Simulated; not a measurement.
Cost and result up the ladder for trans-V(NHMe2)2Cl4 (C₄H₁₄Cl₄N₂V) (25 atoms). Charge 0, multiplicity 2. Geometry: r2SCAN-D4/def2-SVP.

```csv
atom,x (Å),y (Å),z (Å)
C1,0.389,1.566,2.673
C2,-0.011,3.028,0.760
C3,-0.009,-3.029,-0.751
C4,-0.368,-1.570,-2.674
Cl5,1.345,0.906,-1.601
Cl6,-1.346,-0.891,1.598
Cl7,-1.828,1.006,-0.915
Cl8,1.828,-1.007,0.900
N9,0.522,1.733,1.216
N10,-0.523,-1.731,-1.218
V11,0.000,0.002,-0.003
H12,1.522,1.711,0.990
H13,0.850,0.617,2.973
H14,-0.676,1.537,2.937
H15,0.875,2.405,3.201
H16,0.472,3.856,1.308
H17,0.168,3.136,-0.317
H18,-1.094,3.054,0.938
H19,-1.525,-1.697,-1.007
H20,-0.201,-3.130,0.324
H21,1.075,-3.070,-0.918
H22,-0.497,-3.854,-1.300
H23,-0.851,-2.408,-3.206
H24,-0.818,-0.619,-2.985
H25,0.702,-1.548,-2.923
```

The program on 2 threads of AMD EPYC 7R13 on a shared host and a share (18 GiB) of an NVIDIA H100 80GB HBM3. Times are rough, and most runs start from the orbitals of an earlier one. No level here is sound enough to serve as a yardstick. Binding counts from free atoms at the same level (C triplet, Cl doublet, N quartet, V quartet, H doublet; other spins of the atoms weren't run), without zero-point energy or a counterpoise term.

B3LYP takes the VWN-RPA correlation. Correlated methods freeze 31 core orbitals; core or outer-core shells of V are correlated, in sets that lack core-valence functions. Single mean-field runs in def2-TZVP are fitted with def2-universal-jkfit. No other spin state of charge 0 was run.

Correlated methods converge slowly with the basis.

```json
{"level": "HF/STO-3G", "functions": "98", "wall time": "1.8 s"}
{"level": "B3LYP-D4/def2-TZVP", "functions": "463", "wall time": "4.3 s"}
{"level": "PBE0-D4/def2-SVP", "functions": "257", "wall time": "6 s"}
{"level": "MP2/def2-TZVP", "functions": "463", "wall time": "7 s"}
```

Problem. Estimate what each level gives for the binding energy per atom (eV).

Solution. 
| level | binding energy per atom (eV) |
| --- | --- |
| HF/STO-3G | 3.44 |
| B3LYP-D4/def2-TZVP | 3.73 |
| PBE0-D4/def2-SVP | 3.78 |
| MP2/def2-TZVP | 3.64 |
